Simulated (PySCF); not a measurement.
Molecule: SMILES [SiH3]CC[SiH3], C2H10Si2.

Molfile (atoms numbered from 1):
```
C2H10Si2
     RDKit          3D

 14 13  0  0  0  0  0  0  0  0999 V2000
    2.1997   -0.5431   -0.5721 Si  0  0  0  0  0  4  0  0  0  0  0  0
    0.3630   -0.1156   -0.6773 C   0  0  0  0  0  0  0  0  0  0  0  0
   -0.3639   -0.1737    0.6715 C   0  0  0  0  0  0  0  0  0  0  0  0
   -2.1995    0.2581    0.5658 Si  0  0  0  0  0  4  0  0  0  0  0  0
    2.9015    0.4157    0.3383 H   0  0  0  0  0  0  0  0  0  0  0  0
    2.8395   -0.4781   -1.9231 H   0  0  0  0  0  0  0  0  0  0  0  0
    2.3772   -1.9240   -0.0225 H   0  0  0  0  0  0  0  0  0  0  0  0
    0.2755    0.8899   -1.1260 H   0  0  0  0  0  0  0  0  0  0  0  0
   -0.1035   -0.8053   -1.4030 H   0  0  0  0  0  0  0  0  0  0  0  0
   -0.2781   -1.1798    1.1190 H   0  0  0  0  0  0  0  0  0  0  0  0
    0.1038    0.5144    1.3979 H   0  0  0  0  0  0  0  0  0  0  0  0
   -2.3725    1.6479    0.0377 H   0  0  0  0  0  0  0  0  0  0  0  0
   -2.8456    0.1724    1.9126 H   0  0  0  0  0  0  0  0  0  0  0  0
   -2.8985   -0.6848   -0.3631 H   0  0  0  0  0  0  0  0  0  0  0  0
  1  2  1  0
  2  3  1  0
  3  4  1  0
  1  5  1  0
  1  6  1  0
  1  7  1  0
  2  8  1  0
  2  9  1  0
  3 10  1  0
  3 11  1  0
  4 12  1  0
  4 13  1  0
  4 14  1  0
M  END
```

Spin–spin couplings on one PBE0-D3(BJ)/def2-SVP geometry, PySCF 2.14.0 with density-fitted response routines, gas phase, non-relativistic, equivalent pairs averaged (spin–dipole term only in couplings to heteroatoms); isotopes ²⁹Si, ¹H, ¹³C; functional B3LYP.

Question: How do the couplings (Hz) change with the basis set? Times are CPU seconds on shared hosts with different chips, so compare them loosely. Far from the basis limit: 6-31G*, pcJ-0, def2-TZVP, cc-pVTZ.

Answer: 
```
basis set  functions  ¹J(Si1,H5)  ¹J(C2,H8)  ¹J(Si1,C2)  ¹J(C2,C3)  ²J(H8,H9)  ²J(Si1,H8)  ²J(C2,H5)  core-s
   6-31G*         84      -175.1      140.4       -60.2       44.8      -17.1         6.0        4.0      10
    pcJ-0         90      -204.1      112.2       -40.5       22.7      -15.5         6.2        3.4      11
def2-TZVP        196      -161.6      122.0       -45.1       30.0      -13.7         6.2        5.5      33
    pcJ-1        216      -206.3      129.8       -51.3       32.7      -16.1         6.2        5.6      27
  cc-pVTZ        268      -149.5      115.2       -41.5       25.0      -13.2         5.7        4.7      53
```

The Fermi-contact term samples the wavefunction at the nucleus, which is why sets with added tight s functions (names with J) are made for couplings.
